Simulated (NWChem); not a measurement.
System: InPH6; SMILES of its parts P.[InH3]

NWChem input:

```
start job
memory heap 200 mb stack 900 mb global 1100 mb
geometry units angstroms noautoz
  In     0.001318    -0.790698    -0.026833
  H      1.549587    -0.904367     0.758513
  H     -1.447612    -0.893637     0.930915
  H     -0.098787    -1.023766    -1.748260
  P      0.002280     2.031979    -0.163019
  H      1.034586     2.703395    -0.868990
  H      0.068471     2.793716     1.032848
  H     -1.097424     2.707647    -0.753713
end
basis spherical
  In library sto-3g
  H library sto-3g
  P library sto-3g
end
dft
  xc xtpss03 ctpss03
  iterations 150
  mulliken
end
task dft energy
```

NWChem printed, in part:

```
             Northwest Computational Chemistry Package (NWChem) 7.3.0
             --------------------------------------------------------

 C3  symmetry detected

                             Geometry "geometry" -> ""
                             -------------------------

 Output coordinates in angstroms (scale by  1.889725989 to convert to a.u.)

  No.       Tag          Charge          X              Y              Z
 ---- ---------------- ---------- -------------- -------------- --------------
    1 In                  49.0000     0.00000000     0.00000000     0.75040457
    2 H                    1.0000     1.20667496     1.24445439     0.90047054
    3 H                    1.0000    -1.68106660     0.42278398     0.90047054
    4 H                    1.0000     0.47439164    -1.66723837     0.90047054
    5 P                   15.0000     0.00000000     0.00000000    -2.07555598
    6 H                    1.0000     1.19652528    -0.29641465    -2.77929861
    7 H                    1.0000    -0.34156003     1.18442862    -2.77929861
    8 H                    1.0000    -0.85496526    -0.88801397    -2.77929861

 Effective nuclear repulsion energy (a.u.)     229.2423747176

      Symmetry information
      --------------------

 Group name             C3
 Group number              5
 Group order               3
 No. of unique centers     4

                                 NWChem DFT Module
                                 -----------------

 Summary of "ao basis" -> "ao basis" (spherical)
 ------------------------------------------------------------------------------
       Tag                 Description            Shells   Functions and Types
 ---------------- ------------------------------  ------  ---------------------
 In                          sto-3g                 11       27   5s4p2d
 H                           sto-3g                  1        1   1s
 P                           sto-3g                  5        9   3s2p

      Symmetry analysis of basis
      --------------------------

        a          18
        e+         12
        e-         12

  Rotation of axis

            General Information
            -------------------
          SCF calculation type: DFT
          Wavefunction type:  closed shell.
          No. of atoms     :     8
          No. of electrons :    70
           Alpha electrons :    35
            Beta electrons :    35
          Charge           :     0
          Spin multiplicity:     1
          Use of symmetry is: on ; symmetry adaption is: on
          Maximum number of iterations: 150
          AO basis - number of functions:    42
                     number of shells:    22
          Convergence on energy requested:  1.00D-06
          Convergence on density requested:  1.00D-05
          Convergence on gradient requested:  5.00D-04

              XC Information
              --------------
                  TPSS metaGGA Exchange Functional  1.000
             TPSS03 metaGGA Correlation Functional  1.000

             Grid Information
             ----------------
          Grid used for XC integration:  medium
          Radial quadrature: Mura-Knowles
          Angular quadrature: Lebedev.
          Tag              B.-S. Rad. Rad. Pts. Rad. Cut. Ang. Pts.
          ---              ---------- --------- --------- ---------
          In                  1.55      123          10.0       590
          H                   0.35       45          11.0       434
          P                   1.00       88           9.0       590
          Grid pruning is: on
          Number of quadrature shells:   301
          Spatial weights used:  Erf1

      Superposition of Atomic Density Guess
      -------------------------------------

 Sum of atomic energies:       -6022.37709509

      Non-variational initial energy
      ------------------------------

 Total energy =   -6021.935083
 1-e energy   =   -8808.833840
 2-e energy   =    2557.656383
 HOMO         =      -0.148586
 LUMO         =       0.291221

      Symmetry analysis of molecular orbitals - initial
      -------------------------------------------------

  Numbering of irreducible representations:

     1 a           2 e+          3 e-

  Orbital symmetries:

     1 a           2 a           3 e+          4 e+          5 a
     6 a           7 a           8 e+          9 e+         10 a
    11 e+         12 e+         13 a          14 e+         15 e+
    16 a          17 e+         18 e+         19 a          20 a
    21 e+         22 e+         23 a          24 a          25 a
    26 e+         27 e+         28 e+         29 e+         30 a
    31 e+         32 e+         33 e+         34 e+         35 a
    36 a          37 a          38 e+         39 e+         40 e+
    41 e+         42 a

     ---------------------------------------------
      Total Density - Mulliken Population Analysis
     ---------------------------------------------

    Atom       Charge   Shell Charges
 -----------   ------   -------------------------------------------------------
    1 In  49    48.51   2.00  2.00  6.00  2.00  5.99  2.01  5.97  1.14  1.47 10.00  9.94
    2 H    1     1.28   1.28
    3 H    1     1.28   1.28
    4 H    1     1.28   1.28
    5 P   15    14.45   2.00  1.99  5.92  1.61  2.93
    6 H    1     1.06   1.06
    7 H    1     1.06   1.06
    8 H    1     1.06   1.06

[...]
```

Level: TPSS/STO-3G, non-relativistic. All runs use the structure optimised with PBE0/def2-SVP (def2 core potentials past Kr).
